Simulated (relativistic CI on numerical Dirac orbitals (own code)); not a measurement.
Mc¹⁰³⁺: computed level list

Calculated at this level of theory: Dirac-Coulomb-Breit CI, orbitals from a KLI potential per configuration, model QED, unscaled Slater integrals (own radial code, finite nucleus).

Configuration list (outside the closed core [Ne]): 3s2, 3s 3p, 3p2, 3s 3d, 3d2, 3p 3d, 3p 4s, 3s 4s, 3d 4s, 3s 4p, 3s 4d, 3s 4f, 3s 5s, 3s 5p, 4s2, 3s 5d, 3s 5f, 3s 5g, 3s 6s, 3s 6p, 3s 6d. Levels of other configurations are missing.

```
No.  Configuration  Term  J  E (10³ cm⁻¹)    %  Next component (%)  Landé g
  1            3s2    1S  0             0   99                             
  2          3s 3p   3P°  0          2162  100                             
  3          3s 3p   3P°  1          2407   68              32 1P°    1.281
  4            3p2    3P  0          5182   67               33 1S         
  5          3s 3p   3P°  2         30937  100                        1.458
  6          3s 3p   1P°  1         31457   68              32 3P°    1.128
  7            3p2    1D  2         33587   46               23 3P    1.100
  8            3p2    3P  1         33696   99          1 3s 3d 3D    1.459
  9          3s 3d    3D  1         33934   99            1 3p2 3P    0.475
 10          3s 3d    3D  2         34243   47               23 1D    1.087
 11          3p 3d   3F°  2         36218   75              20 1D°    0.723
 12          3p 3d   3D°  1         36811   50              33 1P°    0.800
 13          3s 3d    3D  3         38962  100                        1.295
 14          3s 3d    1D  2         39209   63               36 3D    1.031
 15          3p 3d   3P°  2         41582   48              35 3D°    1.258
 16          3p 3d   3F°  3         41639   46              32 1F°    1.073
 17            3p2    3P  2         62564   66               34 1D    1.294
 18            3p2    1S  0         62855   67               33 3P         
 19          3p 3d   3D°  2         65245   53              21 1D°    1.024
 20          3p 3d   3F°  3         65369   53              39 1F°    1.035
 21          3p 3d   3P°  1         65389   55              39 3D°    1.040
 22          3p 3d   3P°  0         65398  100                             
 23            3d2    3F  2         68087   69               27 1D    0.755
 24            3d2    3P  0         68494   62               37 1S         
 25          3p 3d   3F°  4         70124  100                        1.214
 26          3p 3d   1D°  2         70286   45              43 3P°    1.183
 27          3p 3d   3D°  3         70520   69              29 1F°    1.197
 28          3p 3d   1P°  1         70710   61              28 3P°    1.059
 29            3d2    3F  3         73067  100                        1.048
 30            3d2    3P  2         73228   50               25 1D    1.135
 31            3d2    1G  4         73258   78               22 3F    1.019
 32            3d2    3P  1         73330  100                        1.469
 33            3d2    3F  4         78164   78               22 1G    1.161
 34            3d2    1D  2         78325   48               45 3P    1.169
 35            3d2    1S  0         78706   62               38 3P         
 36          3s 4s    3S  1         82337  100                        1.958
 37          3s 4s    1S  0         82604  100                             
 38          3s 4p   3P°  0         83460  100                             
 39          3s 4p   3P°  1         83471   67              33 1P°    1.290
 40          3p 4s   3P°  0         84902  100                             
 41          3p 4s   3P°  1         84922   67              33 1P°    1.290
 42          3s 4p   3P°  2         95059  100                        1.471
 43          3s 4p   1P°  1         95136   67              33 3P°    1.154
 44          3s 4d    3D  1         96161  100                        0.487
 45          3s 4d    3D  2         96167   61               39 1D    1.071
 46          3s 4d    3D  3         98326  100                        1.308
 47          3s 4d    1D  2         98352   61               39 3D    1.053
 48          3s 4f   3F°  2         98877  100                        0.653
 49          3s 4f   3F°  3         98909   63              37 1F°    1.027
 50          3s 4f   3F°  4         99811  100                        1.227
 51          3s 4f   1F°  3         99887   63              37 3F°    1.018
 52          3p 4s   3P°  2        113815  100                        1.465
 53          3p 4s   1P°  1        113884   67              33 3P°    1.126
 54          3d 4s    3D  1        116481  100                        0.459
 55          3d 4s    3D  2        116497   61               39 1D    1.065
 56          3s 5s    3S  1        118011  100                        1.964
 57          3s 5s    1S  0        118108  100                             
 58          3s 5p   3P°  0        118550  100                             
 59          3s 5p   3P°  1        118553   67              33 1P°    1.296
 60          3d 4s    3D  3        121560  100                        1.300
 61          3d 4s    1D  2        121599   60               39 3D    1.030
 62          3s 5p   3P°  2        124307  100                        1.476
 63          3s 5p   1P°  1        124336   67              33 3P°    1.164
 64          3s 5d    3D  1        124841  100                        0.497
 65          3s 5d    3D  2        124844   61               39 1D    1.077
 66          3s 5d    3D  3        125953  100                        1.314
 67          3s 5d    1D  2        125966   61               39 3D    1.061
 68          3s 5f   3F°  2        126225  100                        0.661
 69          3s 5f   3F°  3        126238   61              39 1F°    1.031
 70          3s 5f   3F°  4        126709  100                        1.233
```

Energies count from the lowest computed level; ° marks odd parity.

The mean weight of the leading LS term, summed over parents, in these 70 levels is 78 %, and that of the leading jj configuration (from the same eigenvectors) 99 %, so jj coupling describes them better and the LS labels are nominal.

At this charge energies of transitions that change n are usually good to better than 1 %, and those within a shell (Δn = 0) to a few per cent.

LS names give the leading component of a level, which can be under half, so a name can repeat, a term be missing and a line seem to break the LS rules.

Cost: the calculation behind this took 1.5 s of wall time on one thread (processor not recorded).
